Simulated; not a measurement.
Reactions of CH8InNSiTe, SMILES `[CH3][In]([NH2])[SiH2][TeH]`.

Gas-phase electronic energies from the program, PBE0-D4/def2-TZVP geometries. CCSD(T)/CBS adds triple-zeta CCSD(T) − MP2 to the extrapolated MP2 energy (def2 sets, frozen cores). This one scheme is used for every species. Functionals use def2-TZVPP. B3LYP here is the variant with VWN-RPA as its local correlation; programs differ in this. def2 core potentials past Kr. For Br, In, Te outer-core shells are correlated without core-valence functions, which leaves a few kJ/mol of doubt a bond. Scalar relativity is left out up to krypton. One conformer a species, not always the lowest.

| reaction | MP2/CBS(def2) (kcal/mol) | B3LYP-D4 (kcal/mol) | ωB97X-V (kcal/mol) | PBE0-D4 (kcal/mol) | CCSD(T)/CBS(def2) (kcal/mol) |
| --- | --- | --- | --- | --- | --- |
| `[CH3][In]([NH2])[SiH2][TeH]` + `CBr` → `[CH3][In]([NH2])[Br]` + `C[SiH2][TeH]` | -41.9 | -39.5 | -40.8 | -39.0 | -40.4 |
| `[CH3][In]([NH2])[SiH2][TeH]` + `CO[SiH3]` → `C[O][In]([CH3])[NH2]` + `[SiH3][SiH2][TeH]` | 23.2 | 22.4 | 21.3 | 21.4 | 21.7 |
| `[CH3][In]([NH2])[SiH2][TeH]` + HCl → `[CH3][In]([NH2])[Cl]` + `[SiH3][TeH]` | -21.2 | -21.4 | -22.7 | -19.7 | -20.8 |
| `[CH3][In]([NH2])[SiH2][TeH]` + CH₃OH → `C[SiH2][TeH]` + `[CH3][In]([NH2])[OH]` | -25.3 | -20.8 | -22.0 | -19.0 | -23.1 |
| `[CH3][In]([NH2])[SiH2][TeH]` + HBr → `[CH3][In]([NH2])[Br]` + `[SiH3][TeH]` | -26.2 | -25.5 | -26.7 | -24.1 | -25.4 |

Largest T1 diagnostic: 0.015, for `C[O][In]([CH3])[NH2]`.

Wall-clock times of runs on species here (2 to 13 atoms): PBE0-D4/def2-TZVPP single point (13 runs), 0.2 to 10 s each on 2 to 4 threads, plus one NVIDIA H100 GPU for 2 of the runs; PBE0-D4/def2-TZVP vibrational analysis (13 runs), 1.5 s to 3.1 min each on 2 to 4 threads, plus one NVIDIA H100 GPU for 2 of the runs. They ran on various AMD EPYC, Arm Neoverse and Intel Xeon processors (where recorded). Some hosts and some GPUs were shared, and the program was a development build.
